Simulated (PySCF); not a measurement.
Al(Cl)2(Me)(NH3) (CH6AlCl2N), SMILES N.[CH3][Al]([Cl])[Cl] (of its parts, which are bonded in the computed structure), neutral, multiplicity 1.

Coordinates come from a PBE0-D3(BJ)/def2-SVP optimisation. The structure was generated by enumeration; whether it is a known compound was not checked.

Computed with PySCF with B3LYP/def2-TZVP.

The molecule is in vacuum.

Computed frontier levels, gap, dipole moment and polarisability:
```yaml
highest_occupied_level: -7.71 eV
lowest_empty_level: -0.69 eV
orbital_gap: 7.03 eV
dipole_moment: 5.97 D
quadrupole, principal values (traceless, Buckingham form, about the centre of nuclear charge): -12.18, -5.28, 17.47 D·Å
mean_static_polarisability: 69.7 bohr³ (10.33 Å³)
polarisability_principal_values: 64.2, 71.5, 73.3 bohr³
```
